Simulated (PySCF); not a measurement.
Isomers of C4H10BNO. The calculation used PySCF, PBE0-D3(BJ)/def2-SVP geometry optimisation, gas phase. One conformer each; no zero-point energy, no entropy. No frequencies were run at this level. Point groups hold within 0.08 Å.

Question: Order them by energy at this level, lowest first, and give relative energies in kcal/mol.
A. `[CH2:1]=[C:2]([CH3:3])[CH2:4][O:5][BH:6][NH2:7]` with C1–C2–C4–O5 -131°, C2–C4–O5–B6 179°, C4–O5–B6–N7 0°
B. `[CH3:1][C:2]#[N+:3][BH2-:4][CH2:5][O:6][CH3:7]` with N3–B4–C5–O6 -53°, B4–C5–O6–C7 -177°

Answer: A (0.0), B (66.9).

As drawn, the lower has an N–H bond and a B–O bond, which the higher lacks.

```
          SMILES      E (Eh)  E rel (kcal/mol)  dipole (D)  point group     A, B, C (MHz)
      C=C(C)COBN  -312.74280               0.0        2.48           C1  6181, 1328, 1168
CC#[N+][BH2-]COC  -312.63622              66.9        6.48           C1  4378, 1312, 1056
```

Q: How do the relative energies change in single points at PBE0/pcSseg-1 (no added dispersion term) on the same geometries?

A: 
```tsv
SMILES	PBE0-D3(BJ)/def2-SVP (kcal/mol)	PBE0/pcSseg-1 (kcal/mol)	shift
C=C(C)COBN	0.0	0.0	0.0
CC#[N+][BH2-]COC	66.9	65.8	-1.1
```

Each column counts from its own lowest isomer. The order is unchanged; the largest shift is 1.1 kcal/mol.

Wall-clock times with 17 atoms in the input: PBE0/pcSseg-1 NMR shielding (2 runs), 28 to 67 s each; PBE0-D3(BJ)/def2-SVP geometry optimisation (2 runs), 2.4 min each. They ran on one thread of Intel Xeon Platinum 8259CL or Intel Xeon at 2.5 GHz. Each time covers all that its run computed. The hosts were shared with other jobs.
